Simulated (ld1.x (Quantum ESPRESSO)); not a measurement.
# Pseudopotential generation for plutonium: ultrasoft, PBE, fully relativistic.

ld1.x (Quantum ESPRESSO) 7.5 input, shortened:

```
&input
   title='Pu', zed=94., rel=2, dft='PBE', iswitch=3,
   config='[Rn] 5f5 6d1 7s2 7p0', rel_dist='average'
 /
 &inputp
   pseudotype=3, tm=.true., lloc=-2, rcloc=2.65,
   nlcc=.false.,
   which_augfun='PSQ', rmatch_augfun=1.00
 /
8
6S  1  0   2.00   0.00  2.20  2.95  0.0
7S  2  0   2.00   0.00  2.20  2.95  0.0
6P  2  1   6.00   0.00  2.25  2.40  0.0
7P  3  1   0.00   0.00  2.25  2.40  0.0
6D  3  2   1.00   0.00  2.75  3.05  0.0
6D  3  2   0.00   3.25  2.75  3.05  0.0
5F  4  3   5.00   0.00  1.15  1.20  0.0
5F  4  3   0.00   0.30  1.15  1.20  0.0
 &test
   configts(1)='5f5 6s2 6p6 6d1 7s2 7p0'
 /
```

Open shells are filled in proportion to 2j + 1 (rel_dist='average').

Poles of the logarithmic derivatives, all-electron (AE) and pseudo (PS). s: poles at -3.8, 1.5 (AE) and -3.8, 1.5 (PS) Ry. p1/2: poles at -2.3, 2.5 (AE) and -2.3, 2.4 (PS) Ry. p3/2: poles at -1.5, 3.3 (AE) and -1.5, 3.2 (PS) Ry. d3/2: poles at 0.5 (AE) and 0.5 (PS) Ry. d5/2: poles at 0.6 (AE) and 0.6 (PS) Ry. f5/2: poles at -0.4, 3.1 (AE) and -0.4, 3.2 (PS) Ry. f7/2: poles at -0.3, 3.2 (AE) and -0.3, 3.2 (PS) Ry. Test radius 3.28 bohr.

- Configuration tests: test run stopped at test 1 of 7 (negative rho)
- Lowest eigenvalue of the overlap operator: 0.09 (p1/2 channel)
- Density cutoff estimated by the generator: 532 Ry

An occupied level of the Bessel-basis test differs from the generator's by 0.05 Ry, so cutoffs and ghosts were not judged.

Timing: the run behind this took 3.6 s (wall time) on one thread (processor not recorded).
